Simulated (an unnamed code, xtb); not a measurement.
# C7H7NS: 8 structures ranked

8 gas-phase structures of C7H7NS, from a drawn sample of its isomers (lower ones may exist). Each was relaxed with GFN2-xTB; where two conformers were screened, the lower at r2SCAN-D4/def2-SVP//GFN2-xTB is listed:

A. `Cc1cc2sccc2[nH]1`, a singlet
B. `CCc1sccc1C#N`, a singlet
C. `CCc1ccc(C#N)s1`, a singlet
D. `C=Nc1cccc(S)c1`, a singlet
E. `[H]/N=C\c1ccccc1S`, a singlet
F. `Cn1ccc2sccc21`, a singlet
G. `c1cncc([C@@H]2CS2)c1`, a singlet
H. `[H]/N=C/c1ccccc1S`, a singlet

Problem. Which do you expect lowest at r2SCAN-D4/def2-SVP//GFN2-xTB, and how would the others follow?

Solution. Calculated order at r2SCAN-D4/def2-SVP//GFN2-xTB: A (0.0), F (29.6), H (35.6), B (50.0), E (51.2), C (54.1), D (67.2), G (68.2) kJ/mol. Less than 1 kcal/mol parts B and E; E and C; D and G, so the order within those pairs means little.

Energies above the lowest of each column, in kJ/mol; the last columns are at r2SCAN-D4/def2-SVP geometries and were run for some of them only (a dash: not run or not comparable):

```json
{"structure": "A", "GFN2-xTB": "0.0", "HF/STO-3G": "0.0", "r2SCAN-D4/def2-SVP//GFN2-xTB": "0.0", "r2SCAN-D4/def2-SVP": "0.0", "CCSD(T)/def2-SVP + ΔMP2/def2-TZVPP": "0.2"}
{"structure": "F", "GFN2-xTB": "0.7", "HF/STO-3G": "18.9", "r2SCAN-D4/def2-SVP//GFN2-xTB": "29.6", "r2SCAN-D4/def2-SVP": "29.6", "CCSD(T)/def2-SVP + ΔMP2/def2-TZVPP": "26.9"}
{"structure": "H", "GFN2-xTB": "109.7", "HF/STO-3G": "124.5", "r2SCAN-D4/def2-SVP//GFN2-xTB": "35.6", "r2SCAN-D4/def2-SVP": "34.2", "CCSD(T)/def2-SVP + ΔMP2/def2-TZVPP": "17.5"}
{"structure": "B", "GFN2-xTB": "118.3", "HF/STO-3G": "0.9", "r2SCAN-D4/def2-SVP//GFN2-xTB": "50.0", "r2SCAN-D4/def2-SVP": "48.5", "CCSD(T)/def2-SVP + ΔMP2/def2-TZVPP": "0.0"}
{"structure": "E", "GFN2-xTB": "121.0", "HF/STO-3G": "141.2", "r2SCAN-D4/def2-SVP//GFN2-xTB": "51.2", "r2SCAN-D4/def2-SVP": "–", "CCSD(T)/def2-SVP + ΔMP2/def2-TZVPP": "–"}
{"structure": "C", "GFN2-xTB": "120.4", "HF/STO-3G": "4.4", "r2SCAN-D4/def2-SVP//GFN2-xTB": "54.1", "r2SCAN-D4/def2-SVP": "52.5", "CCSD(T)/def2-SVP + ΔMP2/def2-TZVPP": "–"}
{"structure": "D", "GFN2-xTB": "101.1", "HF/STO-3G": "138.9", "r2SCAN-D4/def2-SVP//GFN2-xTB": "67.2", "r2SCAN-D4/def2-SVP": "65.2", "CCSD(T)/def2-SVP + ΔMP2/def2-TZVPP": "–"}
{"structure": "G", "GFN2-xTB": "82.8", "HF/STO-3G": "103.5", "r2SCAN-D4/def2-SVP//GFN2-xTB": "68.2", "r2SCAN-D4/def2-SVP": "–", "CCSD(T)/def2-SVP + ΔMP2/def2-TZVPP": "–"}
```

CCSD(T)/def2-SVP + ΔMP2/def2-TZVPP has A and B within 1 kcal/mol of each other at the bottom, and every level picks one of them. CCSD(T)/def2-SVP + ΔMP2/def2-TZVPP orders those it was run on as B (0.0), A (0.2), H (17.5), F (26.9) kJ/mol. Less than 1 kcal/mol parts B and A, so the order within that pair means little. Flexible structures stand in one conformer each, not always the lowest. Frequencies (GFN2-xTB) were run for A, B, F, H alone. ΔMP2 is the change of the MP2 energy from the smaller to the larger basis.

Over these structures GFN2-xTB departs from r2SCAN-D4/def2-SVP//GFN2-xTB by 32.4 kJ/mol on average once a common shift is removed. The r2SCAN-D4/def2-SVP//GFN2-xTB energy: about 2.9 s on a shared host (unnamed code, xtb 6.7.1).

Hardware for the timed runs behind this: 4 threads of Arm Neoverse V1. The machines were shared with other jobs. The unnamed code was a development build.
